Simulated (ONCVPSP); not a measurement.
# Pu (Z = 94): variants of one ONCV potential

Base potential:

ONCVPSP 4.0.1 input, shortened (lines: element, Z, core and valence counts, functional; n l f; lmax; l rc ep ncon nbas qcut; lloc lpopt rc5 dvloc0; l nproj debl; icmod fcfact rcfact), LDA (Perdew-Zunger), scalar-relativistic:

```
  Pu 94.00   12    5        3      upf
    1    0    2.00
    2    0    2.00
    2    1    6.00
    3    0    2.00
    3    1    6.00
    3    2   10.00
    4    0    2.00
    4    1    6.00
    4    2   10.00
    4    3   14.00
    5    0    2.00
    5    1    6.00
    5    2   10.00
    5    3    6.00
    6    0    2.00
    6    1    6.00
    7    0    2.00
    3
    0    2.05    0.00    3    6    6.10
    1    1.90    0.00    4    8    4.10
    2    1.15    0.00    4    9   13.90
    3    1.95    0.00    4    8    9.50
    4    5    0.90    0.00
    0    2    1.00
    1    3    1.40
    2    2    2.80
    3    1    1.10
    0    0.00    0.00
```

In the d channel the program set the typed energies aside and used -3.896, 0.250 Ha.

Cutoffs, loose and tight: the cutoffs (Ha) at which the residual kinetic energy of the hardest occupied pseudo-wave falls to 1 and 0.1 mHa per electron. They do not see the model core or the augmentation charge, which bear on the density cutoff. Test errors are all-electron minus pseudo excitation energies from the reference, over the configurations 5d10 5f6 6s2 6p6 7s1; 5d10 5f6 6s2 6p6 7s0; 5d10 5f5 6s2 6p6 7s0; 5d10 5f6 6s2 6p6 7s0 7p2. A dash means not determined; rows that change the core or the reference have their own tests. The largest error is taken over the tests solved by every variant that gives reliable tests at all: 5d10 5f6 6s2 6p6 7s0; 5d10 5f6 6s2 6p6 7s0 7p2; 5d10 5f6 6s2 6p6 7s1.

A true bound ghost makes a file unfit for plane-wave use even where its test errors are small: the radial tests pick states by their node count and pass the ghost by.

| change | outcome | cutoff, loose | cutoff, tight | bound ghosts | GHOST(+) flags above zero | largest test error (meV) |
| --- | --- | --- | --- | --- | --- | --- |
| base | generated, projector energies reset by the program | 46 Ha | 56 Ha | s, p | s, f | -11 |
| d: qcut 8.9 | generated, projector energies reset by the program | 61 Ha | 211 Ha | s, p | s, f | -11 |
| d: qcut 10.4 | generated, projector energies reset by the program | 46 Ha | 56 Ha | s, p | s, f | -11 |
| d: qcut 14.8 | generated, projector energies reset by the program | 46 Ha | 72 Ha | s, p | s, f | -11 |
| d: qcut 16.1 | generated, projector energies reset by the program | 49 Ha | 81 Ha | s, p | s, f | -11 |
| d: qcut 18.9 | generated, projector energies reset by the program | 110 Ha | 128 Ha | s, p | s, f | -11 |
| d: qcut 20.9 | failed: ERROR pspot: first pseudo wave function has node, program will stop | – | – | – | – | – |

What comes out with this change to the base: d: qcut 12.7?

outcome: generated, projector energies reset by the program; cutoff, loose: 48 Ha; cutoff, tight: 56 Ha; bound ghosts: s, p; GHOST(+) flags above zero: s, f; largest test error (meV): -11.

Reading the sweep of the qcut of the d channel (base included, trends over the rows without a ghost): Bound ghosts are found at 8.9, 10.4, 12.7, 13.9, 14.8, 16.1, 18.9 1/bohr. Every judged row has one, so this setting neither creates nor removes them. The generation fails at 20.9 1/bohr.

Cost: 8 timed runs behind this (1 unconverged or failed) lasted 1.7 to 7.6 s of wall time each (median 7.4 s), on one thread (processor not recorded).
